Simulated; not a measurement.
Cu(pzH)F (C3H4CuFN2). Total charge 0; singlet. Geometry PBE-D4/def2-SVP.

Cartesian coordinates in Å:
```
Cu -1.7699 -1.3262 -1.1903
N -0.4458 -0.3305 -0.3640
C 0.5124 0.4628 -0.8916
C 1.3073 1.0282 0.1290
C 0.7784 0.5325 1.3190
N -0.2636 -0.2721 0.9761
H 0.5773 0.5837 -1.9783
H 2.1564 1.7088 0.0157
H 1.0588 0.6878 2.3660
H -0.8876 -0.8059 1.5827
F -3.0237 -2.2690 -1.9643
```

The 6-31G sets use Cartesian d functions.

(1) Estimate the orbital energies around the gap (eV) with HF/6-31G, PBE-D4/def2-TZVPD, PBE0-D4/def2-SVP, PBE0-D4/def2-TZVP, PBE0-D4/def2-TZVPD.

Answers

(1) 
```json
{"orbital": "HOMO−9", "HF/6-31G": "-13.54", "PBE-D4/def2-TZVPD": "-8.04", "PBE0-D4/def2-SVP": "-9.12", "PBE0-D4/def2-TZVP": "-9.38", "PBE0-D4/def2-TZVPD": "-9.50"}
{"orbital": "HOMO−8", "HF/6-31G": "-13.34", "PBE-D4/def2-TZVPD": "-7.91", "PBE0-D4/def2-SVP": "-8.64", "PBE0-D4/def2-TZVP": "-9.33", "PBE0-D4/def2-TZVPD": "-9.37"}
{"orbital": "HOMO−7", "HF/6-31G": "-12.90", "PBE-D4/def2-TZVPD": "-7.53", "PBE0-D4/def2-SVP": "-8.63", "PBE0-D4/def2-TZVP": "-8.93", "PBE0-D4/def2-TZVPD": "-9.02"}
{"orbital": "HOMO−6", "HF/6-31G": "-12.16", "PBE-D4/def2-TZVPD": "-7.28", "PBE0-D4/def2-SVP": "-8.24", "PBE0-D4/def2-TZVP": "-8.78", "PBE0-D4/def2-TZVPD": "-8.83"}
{"orbital": "HOMO−5", "HF/6-31G": "-12.14", "PBE-D4/def2-TZVPD": "-7.15", "PBE0-D4/def2-SVP": "-8.00", "PBE0-D4/def2-TZVP": "-8.52", "PBE0-D4/def2-TZVPD": "-8.59"}
{"orbital": "HOMO−4", "HF/6-31G": "-11.84", "PBE-D4/def2-TZVPD": "-5.67", "PBE0-D4/def2-SVP": "-7.07", "PBE0-D4/def2-TZVP": "-7.58", "PBE0-D4/def2-TZVPD": "-7.61"}
{"orbital": "HOMO−3", "HF/6-31G": "-11.27", "PBE-D4/def2-TZVPD": "-5.66", "PBE0-D4/def2-SVP": "-7.07", "PBE0-D4/def2-TZVP": "-7.58", "PBE0-D4/def2-TZVPD": "-7.60"}
{"orbital": "HOMO−2", "HF/6-31G": "-11.12", "PBE-D4/def2-TZVPD": "-5.21", "PBE0-D4/def2-SVP": "-6.24", "PBE0-D4/def2-TZVP": "-6.86", "PBE0-D4/def2-TZVPD": "-6.93"}
{"orbital": "HOMO−1", "HF/6-31G": "-10.45", "PBE-D4/def2-TZVPD": "-5.15", "PBE0-D4/def2-SVP": "-6.07", "PBE0-D4/def2-TZVP": "-6.63", "PBE0-D4/def2-TZVPD": "-6.69"}
{"orbital": "HOMO", "HF/6-31G": "-8.53", "PBE-D4/def2-TZVPD": "-5.07", "PBE0-D4/def2-SVP": "-5.87", "PBE0-D4/def2-TZVP": "-6.34", "PBE0-D4/def2-TZVPD": "-6.39"}
{"orbital": "LUMO", "HF/6-31G": "2.63", "PBE-D4/def2-TZVPD": "-2.11", "PBE0-D4/def2-SVP": "-1.02", "PBE0-D4/def2-TZVP": "-1.19", "PBE0-D4/def2-TZVPD": "-1.25"}
{"orbital": "LUMO+1", "HF/6-31G": "3.02", "PBE-D4/def2-TZVPD": "-1.21", "PBE0-D4/def2-SVP": "0.26", "PBE0-D4/def2-TZVP": "-0.07", "PBE0-D4/def2-TZVPD": "-0.52"}
{"orbital": "LUMO+2", "HF/6-31G": "3.57", "PBE-D4/def2-TZVPD": "-0.70", "PBE0-D4/def2-SVP": "0.65", "PBE0-D4/def2-TZVP": "0.39", "PBE0-D4/def2-TZVPD": "0.19"}
{"orbital": "LUMO+3", "HF/6-31G": "3.71", "PBE-D4/def2-TZVPD": "-0.44", "PBE0-D4/def2-SVP": "1.47", "PBE0-D4/def2-TZVP": "0.96", "PBE0-D4/def2-TZVPD": "0.30"}
{"orbital": "LUMO+4", "HF/6-31G": "4.99", "PBE-D4/def2-TZVPD": "-0.18", "PBE0-D4/def2-SVP": "1.95", "PBE0-D4/def2-TZVP": "1.46", "PBE0-D4/def2-TZVPD": "0.48"}
{"orbital": "LUMO+5", "HF/6-31G": "5.52", "PBE-D4/def2-TZVPD": "0.13", "PBE0-D4/def2-SVP": "2.63", "PBE0-D4/def2-TZVP": "1.92", "PBE0-D4/def2-TZVPD": "0.75"}
```

Cost: 5 timed runs behind this (inputs of 11 atoms) took 1.3 to 12 s of wall time each (median 6 s), on 4 threads of Intel Xeon at 2.7 GHz. Among them: PBE0-D4/def2-SVP single point, 2.9 s; PBE0-D4/def2-TZVP single point, 6 s; PBE-D4/def2-TZVPD single point, 7.5 s; PBE0-D4/def2-TZVPD single point, 12 s. Launch command: `dft run in.yaml --threads 4 --pin off --events-out ev --progress --plain --max-ram 4787MiB`. This isn't a like-for-like benchmark. The hosts were shared, and the program was a development build.
